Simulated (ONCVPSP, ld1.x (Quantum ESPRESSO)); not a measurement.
**Hardness and transferability of assorted potentials**

Generated with ld1.x 7.5 (TM, RRKJ, ultrasoft, PAW), atompaw 4.2 or ONCVPSP 4.0.1. The cutoff is in Ry: for ld1.x and atompaw files where the sum of valence levels is converged to 10 mRy in a Bessel basis, for ONCV files where the hardest occupied wave has 1 mHa per electron of residual kinetic energy. The error is the largest all-electron minus pseudo excitation energy over each file’s own test configurations (ionisations up to +4, promotions, holes and added fractions of an electron), all of which were solved. The labels leave out finer settings (local radius, basis sizes, second energies), which also bear on the numbers. Spin-polarised tests are not counted. The rows are a selection from randomly drawn settings: files with unsolved tests, undetermined cutoffs or missed reference levels are left out.

A true bound ghost makes a file unfit for plane-wave use even where its test errors are small: the radial tests pick states by their node count and pass the ghost by.

```csv
element,potential,cutoff (Ry),largest error (meV),bound ghosts
F,"PAW, PBEsol, scalar-relativistic, rc 0.90/0.90 (sp), local smoothed, core correction yes, reference 2s2 2p5",90,+5.4,none
Ne,"ultrasoft, PBE, scalar-relativistic, rc 0.55/1.05 (sp), local smoothed, core correction no, reference 2s2 2p5.5",120,+105,none
Nb,"ONCV, PBEsol, scalar-relativistic, rc 3.30/1.25/2.80 (spd), local smoothed, core correction yes, reference 4p6 4d4 5s0.5, qcut 2.1/7/6.2, projectors 2/2/1",48,-3.2,s
Hf,"RRKJ, PBE, scalar-relativistic, rc 3.15/4.00/2.90 (spd), local s, core correction yes, reference 5d2 6s2 6p0",18,-269,none
Os,"ONCV, PBEsol, scalar-relativistic, rc 1.15/1.50/1.65/0.70 (spdf), local f, core correction yes, reference 4f14 5s2 5p6 5d6, qcut 6.4/8.7/6.6/21.6, projectors 2/2/3/0",911,-20,"s, p, d"
Au,"ONCV, LDA (Perdew-Zunger), scalar-relativistic, rc 1.10/1.75/1.60 (spd), local smoothed, core correction yes, reference 5s2 5p6 5d10, qcut 4.1/6.2/6, projectors 2/2/2",214,-14,none
Pb,"TM semilocal, PBE, scalar-relativistic, rc 1.85/2.35/1.65 (spd), local s, core correction yes, reference 5d10 6s2 6p2",55,-110,none
```

Question: Fill in the row for U: ONCV, PBE, scalar-relativistic, rc 2.30/2.60/4.00/1.35 (spdf), local smoothed, core correction no, reference 5f3 6s2 6p6 6d1 7s1 7p1, qcut 4.7/6.1/3.1/9.4, projectors 2/2/2/2.

Answer: cutoff 89 Ry, largest error -94 meV, bound ghosts: s, d.

Question: Fill in the row for U: TM semilocal, PBE, scalar-relativistic, rc 2.70/4.05/4.20/1.85 (spdf), local f, core correction yes, reference 5f3 6d1 7s2 7p0.

Answer: cutoff 80 Ry, largest error -287 meV, bound ghosts: none.

Question: Fill in the row for O: ultrasoft, PBEsol, scalar-relativistic, rc 0.80/0.95 (sp), local smoothed, core correction yes, reference 2s2 2p4.

Answer: cutoff 80 Ry, largest error +41 meV, bound ghosts: none.

Cost: 10 timed runs behind this took 1.5 to 8.5 s of wall time each (median 3.9 s), on one thread (processor not recorded).
